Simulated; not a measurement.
Reactions of CH8AlGeN (`[NH2][AlH][CH2][GeH3]`).

Isolated molecules relaxed with PBE0-D4/def2-TZVP; ΔE leaves out vibrations. CCSD(T)/CBS is the MP2 limit (def2-TZVPP, def2-QZVPP) plus CCSD(T) − MP2 in def2-TZVPP, frozen cores. This one scheme is used for every species. Functionals use def2-TZVPP. B3LYP here is the variant with VWN-RPA as its local correlation; programs differ in this. No spin–orbit coupling; open shells (•) take unrestricted orbitals. For Br, Ge outer-core shells are correlated without core-valence functions, which leaves a few kJ/mol of doubt a bond. Scalar relativity is left out up to krypton. One conformer a species, not always the lowest. Close contacts that the SMILES don't draw, and that count in the energies: Br···Al 2.84 Å in `[NH2][AlH][CH2]Br`; H···B 1.32 Å in `CB[BH][AlH][NH2]`.

```csv
reaction,B2PLYP (eV),ωB97M-V (eV),B3LYP-D4 (eV),PBE0-D4 (eV),CCSD(T)/CBS(def2) (eV)
`[NH2][AlH][CH2][GeH3]` + CH₄ → `[CH3][AlH][CH2][GeH3]` + NH₃,1.12,1.08,1.12,1.04,1.08
`[NH2][AlH][CH2][GeH3]` + CH₃NH₂ → `C[NH][AlH][NH2]` + `[CH3][GeH3]`,-0.85,-0.79,-0.83,-0.75,-0.78
`[NH2][AlH][CH2][GeH3]` + `O[SiH2][SiH3]` → `[NH2][AlH][O][SiH2][SiH3]` + `[CH3][GeH3]`,-1.67,-1.60,-1.67,-1.54,-1.61
`[NH2][AlH][CH2][GeH3]` + HBr → `[NH2][AlH][CH2]Br` + GeH₄,0.46,0.48,0.45,0.48,0.53
`[NH2][AlH][CH2][GeH3]` + `FCBr` → `F[CH2][GeH3]` + `[NH2][AlH][CH2]Br`,0.27,0.28,0.27,0.30,0.30
`[NH2][AlH][CH2][GeH3]` + `CBBF` → `CB[BH][AlH][NH2]` + `F[CH2][GeH3]`,2.24,2.13,2.21,1.94,2.15
`[NH2][AlH][CH2][GeH3]` + `C=NBC` → `C=N[BH][AlH][NH2]` + `C[CH2][GeH3]`,0.77,0.83,0.73,0.71,0.77
`[NH2][AlH][CH2][GeH3]` + `O[SiH]([SiH3])S` → `O[SiH](S)[GeH3]` + `[NH2][AlH][CH2][SiH3]`,-0.29,-0.33,-0.30,-0.29,-0.27
`[NH2][AlH][CH2][GeH3]` + `C=C[SiH2]Cl` → `[AlH2][CH2][GeH3]` + `N/C=C/[SiH2]Cl`,1.26,1.25,1.22,1.12,1.35
`[NH2][AlH][CH2][GeH3]` → `[NH2][AlH]`• + `[CH2][GeH3]`•,3.64,3.91,3.62,3.65,3.86
```

Largest T1 diagnostic: 0.017, for `C=N[BH][AlH][NH2]`.

Wall times of runs on species here (2 to 13 atoms): PBE0-D4/def2-TZVPP single point (27 runs), 0.25 to 4.5 s each; B97M-V/def2-TZVPP single point (22 runs), 1 to 13 s each; wB97M-V/def2-TZVPP single point (27 runs), 0.9 to 17 s each; PBE0-D4/def2-TZVP relaxation (27 runs), 0.85 s to 2 min each; MP2/def2-QZVPP single point (22 runs), 3.1 to 34 s each; PBE0-D4/def2-TZVP vibrational analysis (22 runs), 1.7 s to 3.1 min each. They ran on 2 to 4 threads of various AMD EPYC, Arm Neoverse and Intel Xeon processors (where recorded). Some hosts were shared, and the program was a development build.
